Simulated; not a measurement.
Values are calculated unless marked as measured or tabulated.
Ionisation of the fermium ion Fm+, [Rn] 5f12 7s1, to Fm2+, [Rn] 5f12, under several functionals. Scalar-relativistic Kohn-Sham, spin-polarised, spherical densities, finite nucleus; open shells are filled with parallel spins first (spin-orbit coupling, left out, can overturn this in heavy ions); a radial shooting solver on a logarithmic mesh with Libxc functionals.

functional                                      E(Fm+) (hartree)  Exc (hartree)  IE (eV)  -e(HOMO) (eV)  <r> HOMO (bohr)  IE error (eV)
MS2 meta-GGA                                         -34692.0269      -548.0388   12.727          9.929            3.466         +0.327
LDA (Slater exchange, VWN5 correlation)              -34675.9441      -533.8816   13.094         10.197            3.432         +0.694
Wu-Cohen GGA                                         -34690.5188      -548.2748   12.782          9.984            3.447         +0.382
TASK exchange with Perdew-Wang LDA correlation       -34694.4337      -546.2396   11.619         10.031            3.522         -0.781
exchange-only r2SCAN                                 -34690.2418      -543.8933   11.890          9.467            3.598         -0.510
PBE                                                  -34692.5182      -550.2776   12.836          9.913            3.474         +0.436
RPBE                                                 -34693.4179      -551.1957   12.714          9.784            3.493         +0.314

NIST Atomic Spectra Database: 12.4 eV (semi-empirical). Closest: RPBE. The Delta-SCF values span 1.47 eV, the total energies 18.49 hartree. The highest occupied level is 7s. Open shells are spherical and high-spin; term and fine-structure splittings are not resolved. Spin-orbit splitting is averaged out at the scalar-relativistic level.

Cost: 14 timed runs behind this took 0.3 to 0.35 s of wall time each (median 0.33 s), on one thread (processor not recorded).
